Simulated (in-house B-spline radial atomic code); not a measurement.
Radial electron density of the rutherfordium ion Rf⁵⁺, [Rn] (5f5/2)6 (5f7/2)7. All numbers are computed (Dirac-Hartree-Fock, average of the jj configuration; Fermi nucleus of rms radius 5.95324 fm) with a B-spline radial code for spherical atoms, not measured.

Columns: r (bohr), 4πr²n(r) (electrons per bohr), bar.

```
0.000192    5.404 #
0.000239    7.438 ##
0.000297    10.08 ##
0.000368    13.47 ###
0.000457    17.88 ####
0.000568    23.54 #####
0.000705    30.67 #######
0.000876    39.62 ########
 0.00109    50.73 ###########
 0.00135    63.82 ##############
 0.00168    79.53 #################
 0.00208    96.93 #####################
 0.00259    116.3 #########################
 0.00321    135.4 #############################
 0.00399    153.3 #################################
 0.00495    167.1 ###################################
 0.00615    174.7 #####################################
 0.00763    174.4 #####################################
 0.00948    167.1 ###################################
  0.0118    156.5 #################################
  0.0146    150.2 ################################
  0.0182    155.2 #################################
  0.0225      173 #####################################
   0.028    196.2 ##########################################
  0.0348    207.4 ############################################
  0.0432    196.5 ##########################################
  0.0536    175.3 #####################################
  0.0666    171.9 ####################################
  0.0826    194.1 #########################################
   0.103    206.9 ############################################
   0.127    179.5 ######################################
   0.158    141.8 ##############################
   0.197    144.8 ###############################
   0.244    157.9 #################################
   0.303    126.6 ###########################
   0.376    76.93 ################
   0.467    58.66 ############
    0.58    58.54 ############
   0.721     48.6 ##########
   0.895    33.39 #######
    1.11    21.53 #####
    1.38    12.33 ###
    1.71     5.51 #
    2.13    1.637 
    2.64   0.3074 
    3.28  0.03066 
    4.07 0.001438 
    5.06 2.48e-05
```

On this grid the curve has 4 maxima, near 0.00615, 0.0348, 0.103, 0.244 bohr.

The 5f7/2 radial function P(r) = rR(r), positive near the nucleus, with its small component Q(r) (sign convention: Q ≈ (P' + κP/r)/2c):

| r (bohr) | P | Q |
| --- | --- | --- |
| 0.0182 | 0.002364 | -0.0002117 |
| 0.028 | 0.01019 | -0.0008893 |
| 0.0432 | 0.03947 | -0.00333 |
| 0.0666 | 0.1288 | -0.01042 |
| 0.103 | 0.3295 | -0.02547 |
| 0.158 | 0.5743 | -0.04309 |
| 0.244 | 0.5212 | -0.04348 |
| 0.376 | -0.1656 | -0.01435 |
| 0.58 | -0.9953 | 0.01718 |
| 0.895 | -1.079 | 0.02063 |
| 1.38 | -0.5911 | 0.009482 |
| 2.13 | -0.1735 | 0.002284 |
| 3.28 | -0.02119 | 0.0002421 |

Time and hardware: the run behind this took 1.4 s (wall time) on one thread (processor not recorded).
